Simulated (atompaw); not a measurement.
# How hard is this molybdenum (Mo) PAW (atompaw) potential?

```json
{"Element": "Mo", "Generator": "atompaw 4.2.0.5", "Type": "PAW", "Functional": "PBE", "Relativity": "scalar-relativistic", "Frozen core": "[Ar] 3d10", "Valence charge": "14", "Reference configuration": "4s2 4p6 4d5 5s1 5p0", "Partial waves": "4s (bound): rc 1.85 bohr; 5s (bound): rc 2.55 bohr; 4p (bound): rc 1.85 bohr; 5p (bound, empty): rc 2.20 bohr; 4d (bound): rc 2.55 bohr; 4d channel at 0.65 Ry: rc 2.55 bohr", "Local potential": "bessel scheme, radius 2.40 bohr", "Core correction": "smooth core density matched at 2.35 bohr", "Augmentation charge": "sinc compensation charge, radius 2.30 bohr; PAW radius 2.55 bohr; waves and projectors: custom polynom vanderbiltortho"}
```

The pseudo-atom Hamiltonian at the reference potential is diagonalised in spherical Bessel functions j_l(qr) that vanish at 20 bohr, with q² up to the cutoff. All-electron valence levels (Ry): 4s -4.7294, 5s -0.3004, 4p -2.8286, 5p -0.0767, 4d -0.2758.

Question: How do the lowest levels (Ry) of each channel move with the cutoff, and are there ghosts?

Answer:

```tsv
cutoff (Ry)	s #1	s #2	s #3	p #1	p #2	d #1	d #2	f #1	Σ f·Δε (mRy)
8	-4.5710	-0.3000	0.0061	-1.4429	-0.0521	-0.1956	0.0558	0.1048	9033.4
12	-4.7184	-0.3002	0.0061	-2.6008	-0.0754	-0.2719	0.0543	0.1048	1408.8
21	-4.7286	-0.3004	0.0061	-2.8264	-0.0766	-0.2753	0.0543	0.1048	17.4
30	-4.7293	-0.3004	0.0061	-2.8276	-0.0766	-0.2758	0.0543	0.1048	7.1
45	-4.7294	-0.3004	0.0061	-2.8286	-0.0766	-0.2758	0.0543	0.1048	0.5
55	-4.7294	-0.3004	0.0061	-2.8286	-0.0766	-0.2758	0.0543	0.1048	0.4
400	-4.7294	-0.3004	0.0061	-2.8286	-0.0766	-0.2758	0.0543	0.1048	0.0
```

Result: no extra level below or beside the all-electron valence levels (s, p, d, f tested); 10 mRy is reached at 30 Ry and 1 mRy at 45 Ry.

Cost: the atompaw run behind this took 3.9 s of wall time on one thread (processor not recorded).
